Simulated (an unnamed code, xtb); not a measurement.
One start, two levels: [H9Si4]+ (intended: bonds 9 H–Si, 3 Si–Si), every atom displaced at random, sigma 0.10 A.

```xyz
13

Si    -0.9633     2.7164    -1.4130
Si    -1.1000     0.4317    -0.4175
Si     1.0140    -0.4601     0.0281
Si     0.9570    -2.2189     1.5476
H     -0.1029     3.3021    -2.3934
H     -2.1658     3.9022    -1.2721
H     -2.0417     0.5714     0.6295
H     -1.9209    -0.4207    -1.6561
H      1.8149    -0.6007    -1.1879
H      1.6063     0.8934     0.7117
H      1.5002    -1.9914     2.8138
H     -0.4472    -2.7557     1.5442
H      1.8494    -3.3699     1.0652
```
Charge +1, spin multiplicity 1.

With GFN2-xTB in xtb the first stationary point (probably a shallow saddle point (29i cm⁻¹; another run reaches a lower structure with the same bonds); C1) lies 24.9 kcal/mol below the start; after following the imaginary mode down by a further 0.08 kcal/mol, the intended bonds are there; point group C1.

**Question.** What does B3LYP (VWN5)/def2-TZVP, restricted as run in the unnamed code give from the same start?

**Answer.** A different structure: the first stationary point (minimum) lies 47.0 kcal/mol below the start; it rearranges (formed Si1–H10); point group C1.
Bond lengths (Å): Si1–Si2 2.329, Si1–H5 1.473, Si1–H6 1.474, Si1–H10 1.672, Si2–Si3 2.348, Si2–H7 1.471, Si2–H8 1.471, Si3–Si4 2.377, Si3–H9 1.480, Si3–H10 1.686, Si4–H11 1.476, Si4–H12 1.476, Si4–H13 1.474; angles (°): Si2–Si1–H5 121.4, Si2–Si1–H6 120.3, Si2–Si1–H10 91.0, H5–Si1–H6 116.3, H5–Si1–H10 97.5, H6–Si1–H10 95.5, Si1–Si2–Si3 71.0, Si1–Si2–H7 113.8, Si1–Si2–H8 115.2, Si3–Si2–H7 115.4, Si3–Si2–H8 115.1, H7–Si2–H8 117.7, Si2–Si3–Si4 126.9, Si2–Si3–H9 111.4 (the first ones only).  Bonds are judged by distance (1.2 times the sum of covalent radii, 1.32 for bridging hydrogen, 1.5 where pieces are held stiffly; atoms across a flat four-ring of two O, N, S or halogen bridges, and doubly bridged s-block atoms, are not joined).
